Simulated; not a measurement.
**Molecular dynamics of Cl$_{2}$H$_{5}$NSi**

Input:

```yaml
crystal:
  periodic: [false, false, false]
  atoms:
    - { symbol: Si, position_ang: [-0.527848, -0.536812, -0.076792] }
    - { symbol: H, position_ang: [1.154441, -0.972153, 0.429026] }
    - { symbol: Cl, position_ang: [-0.149048, -1.704432, -1.772736] }
    - { symbol: Cl, position_ang: [-1.111574, -1.26037, 1.798584] }
    - { symbol: H, position_ang: [-1.848113, 0.009753, -0.501938] }
    - { symbol: H, position_ang: [1.228015, 0.092662, 0.3126] }
    - { symbol: "N", position_ang: [0.465149, 1.069885, -0.006775] }
    - { symbol: H, position_ang: [0.186765, 1.741893, 0.713689] }
    - { symbol: H, position_ang: [0.602215, 1.559673, -0.895455] }
basis:
  gaussian: { orbitals: def2-SVP }
hamiltonian:
  xc: b3lyp
  dispersion: d4
md:
  timestep: 0.5
  n_steps: 200
  ensemble: nve
  temperature: 300.0
  initial_velocities: maxwell_boltzmann
  seed: 10312
```

Command:

```bash
$ dft run input.yaml --threads 2 --pin off --max-ram 3072MiB --backend cpu --events-out ev --progress --plain --runs-dir out
```

It starts at the highest image of a converged band. Of that band: Neighbouring images differ by up to 1.5 eV, so the band resolves the path poorly. A vibrational analysis at the climbing image gives one clearly imaginary mode, 1490i cm⁻¹: a first-order saddle point.

Output, in part (step lines, the closing report, with atoms numbered from 0):

```
md step     0: t =     0.00 fs  T =   300.0 K  F+E_penalty+E_count = -34485.24733025 eV  E_kin = 0.271446 eV  conserved = -34484.97588425 eV  (26 SCF iters)
[... lines left out ...]
Total energy: -34486.96588242 eV, -1267.3726200737 hartree
Atom 0 at    -0.947915    -0.202953    -0.246560 Å, force    -1.301099    -1.030910    -0.486042 eV/Å
Atom 1 at     7.210650    -5.844593     2.766696 Å, force     0.551731    -0.854374     0.201465 eV/Å
Atom 2 at    -0.192058    -1.683887    -1.485708 Å, force     0.312413     0.451662    -0.632951 eV/Å
Atom 3 at    -0.867601    -1.266071     1.500081 Å, force    -0.512348     0.080236     0.901575 eV/Å
Atom 4 at    -2.372719     0.040344    -0.807928 Å, force     0.863884    -0.161193     0.588277 eV/Å
Atom 5 at     7.633068    -6.497987     2.920931 Å, force    -0.551861     0.854388    -0.201514 eV/Å
Atom 6 at    -0.008676     1.173328     0.015439 Å, force     0.507667     0.436003    -0.580574 eV/Å
Atom 7 at     0.294649     1.698719    -0.800404 Å, force     0.055546     0.180909     0.097290 eV/Å
Atom 8 at    -0.221779     1.773844     0.803608 Å, force     0.074067     0.043278     0.112472 eV/Å
Dipole moment:    -0.054723     0.690240    -0.065818 e Å
```

The steps, from the saved trajectory:

| time (fs) | T (K) | potential energy less start (eV) | conserved less start (meV/atom) |
| --- | --- | --- | --- |
| 0.0 | 300 | 0.000 | 0.00 |
| 3.0 | 220 | 0.073 | 0.05 |
| 6.0 | 173 | 0.116 | 0.07 |
| 9.0 | 272 | 0.025 | 0.04 |
| 12.0 | 449 | -0.134 | 0.13 |
| 15.0 | 933 | -0.574 | -0.06 |
| 18.0 | 1327 | -0.930 | -0.02 |
| 21.0 | 1564 | -1.143 | 0.11 |
| 24.0 | 1705 | -1.271 | 0.06 |
| 27.0 | 1854 | -1.408 | -0.15 |
| 30.0 | 1985 | -1.526 | -0.15 |
| 33.0 | 2087 | -1.617 | 0.09 |
| 36.0 | 2265 | -1.777 | 0.10 |
| 39.0 | 2364 | -1.868 | -0.02 |
| 42.0 | 2416 | -1.916 | -0.13 |
| 45.0 | 2398 | -1.899 | -0.09 |
| 48.0 | 2296 | -1.805 | 0.13 |
| 51.0 | 2334 | -1.841 | 0.00 |
| 54.0 | 2310 | -1.819 | -0.08 |
| 57.0 | 2220 | -1.738 | -0.08 |
| 60.0 | 2071 | -1.603 | 0.01 |
| 63.0 | 1827 | -1.380 | 0.13 |
| 66.0 | 1707 | -1.274 | -0.07 |
| 69.0 | 1621 | -1.196 | -0.11 |
| 72.0 | 1610 | -1.185 | 0.00 |
| 75.0 | 1658 | -1.228 | 0.11 |
| 78.0 | 1692 | -1.259 | 0.10 |
| 81.0 | 1774 | -1.335 | -0.16 |
| 84.0 | 1748 | -1.311 | -0.15 |
| 87.0 | 1729 | -1.293 | 0.05 |
| 90.0 | 1798 | -1.354 | 0.17 |
| 93.0 | 1937 | -1.481 | 0.07 |
| 96.0 | 2157 | -1.682 | -0.19 |
| 99.0 | 2207 | -1.727 | -0.16 |

All steps were run. The conserved energy stayed within 0.2 meV per atom of its start (net change -0.06 meV per atom), so the integration is sound. The kinetic energy rose, since the run started high on the potential surface and went downhill. It ends in pieces (Cl2H3NSi + H2), so much of that is their flight and rotation, not heat. A run of 0.1 ps of so small a system gives no equilibrium averages. The orbitals stay closed-shell, which can raise the energy where a bond breaks towards radicals; this wasn't checked here.

Between its relaxed ends the band would form Si1–N7, H2–H6 and break Si1–H2, H6–N7. These pairs go: Si1–N7 1.89 → 1.69 Å, H2–H6 1.07 → 0.79 Å, Si1–H2 1.81 → 10.37 Å, H6–N7 1.28 → 11.21 Å. In the last frame they stand as after the step (other bonds may differ from the relaxed reactants and products). It ends as Cl2H3NSi + H2. Pairs count as bonded within 1.25 times the sum of covalent radii (0.12 Å more for H–H).

Last frame:

```xyz
9
Properties=species:S:1:pos:R:3
Si -0.948 -0.203 -0.247
H 7.211 -5.845 2.767
Cl -0.192 -1.684 -1.486
Cl -0.868 -1.266 1.500
H -2.373 0.040 -0.808
H 7.633 -6.498 2.921
N -0.009 1.173 0.015
H 0.295 1.699 -0.800
H -0.222 1.774 0.804
```

The run took 2.3 min on 2 threads of AMD EPYC 9R45 96-Core Processor (Zen 5), on a shared host, peak memory 0.21 GiB.
